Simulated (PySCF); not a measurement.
Someone meant to run CCSD/STO-3G (PySCF) on propylene carbonate (C$_{4}$H$_{6}$O$_{3}$), singlet, geometry from GFN2-xTB.

Here is a job for PySCF.
```python
from pyscf import gto, scf, cc

mol = gto.M(
    atom='''
C     2.219620   -0.201197    0.323069
C     0.981639   -0.302141   -0.557718
C     0.000687   -1.410567   -0.113021
O    -1.147758   -0.706556    0.313792
C    -0.999132    0.612859    0.096027
O    -1.820205    1.429271    0.347729
O     0.197915    0.878967   -0.447089
H     1.932265   -0.085005    1.365601
H     2.807989    0.662937    0.027893
H     2.822871   -1.098013    0.212881
H     1.271279   -0.408609   -1.608907
H    -0.279193   -2.083363   -0.928599
H     0.388292   -1.995127    0.725531
''',
    basis='sto-3g',
    charge=0,
    spin=0,
    verbose=4,
)

mf = scf.RHF(mol)
mf.kernel()

mycc = cc.CCSD(mf)
mycc.max_cycle = 3
mycc.kernel()
print('E(CCSD) = %.10f' % mycc.e_tot)
```

What the program printed (banner, timings and long lists left out):

```
Set gradient conv threshold to 3.16228e-05
Initial guess from minao.
init E= -376.680708554241
  HOMO = -0.296203438016546  LUMO = 0.18139578507091  gap/eV = 12.99614
cycle= 1 E= -374.439202886638  delta_E= 2.24  |g|= 0.829  |ddm|= 4.75
  HOMO = -0.200293152372733  LUMO = 0.323299831625323  gap/eV = 14.24769
cycle= 2 E= -374.620391630088  delta_E= -0.181  |g|= 0.446  |ddm|=  1.5
  HOMO = -0.3263358591045  LUMO = 0.336240074538972  gap/eV = 18.02961
cycle= 3 E= -374.670383384643  delta_E= -0.05  |g|= 0.0676  |ddm|= 0.554
  HOMO = -0.334339175619513  LUMO = 0.339614037552888  gap/eV = 18.33920
cycle= 4 E= -374.672750972484  delta_E= -0.00237  |g|= 0.0297  |ddm|= 0.13
  HOMO = -0.338177021419765  LUMO = 0.337368049558738  gap/eV = 18.38252
cycle= 5 E= -374.673258562692  delta_E= -0.000508  |g|= 0.00936  |ddm|= 0.0657
  HOMO = -0.337315019301168  LUMO = 0.336808593984616  gap/eV = 18.34384
cycle= 6 E= -374.67333690106  delta_E= -7.83e-05  |g|= 0.00185  |ddm|= 0.0345
  HOMO = -0.337542535756702  LUMO = 0.337318390532526  gap/eV = 18.36390
cycle= 7 E= -374.673339219885  delta_E= -2.32e-06  |g|= 0.000485  |ddm|= 0.00567
  HOMO = -0.337580269112774  LUMO = 0.337284734050288  gap/eV = 18.36401
cycle= 8 E= -374.673339355424  delta_E= -1.36e-07  |g|= 8.7e-05  |ddm|= 0.00145
  HOMO = -0.337545595015047  LUMO = 0.337271299406203  gap/eV = 18.36270
cycle= 9 E= -374.673339360017  delta_E= -4.59e-09  |g|= 1.79e-05  |ddm|= 0.000238
  HOMO = -0.337545358623602  LUMO = 0.337277382474635  gap/eV = 18.36286
cycle= 10 E= -374.673339360189  delta_E= -1.72e-10  |g|= 4.76e-06  |ddm|= 4.55e-05
  HOMO = -0.337545457883864  LUMO = 0.337276491656391  gap/eV = 18.36284
Extra cycle  E= -374.673339360196  delta_E= -6.82e-12  |g|= 1.74e-06  |ddm|= 9.1e-06
converged SCF energy = -374.673339360196

******** <class 'pyscf.cc.ccsd.CCSD'> ********
CC2 = 0
CCSD nocc = 27, nmo = 41
max_cycle = 3
direct = 0
conv_tol = 1e-07
conv_tol_normt = 1e-05
diis_space = 6
diis_start_cycle = 0
diis_start_energy_diff = 1e+09
Init t2, MP2 energy = -375.01083370902  E_corr(MP2) -0.337494348824708
Init E_corr(CCSD) = -0.337494348825999
cycle = 1  E_corr(CCSD) = -0.378636645007839  dE = -0.0411422962  norm(t1,t2) = 0.0807213
cycle = 2  E_corr(CCSD) = -0.398514377607915  dE = -0.0198777326  norm(t1,t2) = 0.025658
cycle = 3  E_corr(CCSD) = -0.403286265021584  dE = -0.00477188741  norm(t1,t2) = 0.0113021
CCSD not converged
E(CCSD) = -375.0766256252173  E_corr = -0.4032862650215838
E(CCSD) = -375.0766256252
```

What went wrong, and how is it mended?

mycc.max_cycle is too small. The run doesn't converge: `CCSD not converged`. Mend: leave the default.
```diff
 mycc = cc.CCSD(mf)
-mycc.max_cycle = 3
 mycc.kernel()
```
The mended run converges to -375.07998 Eh.
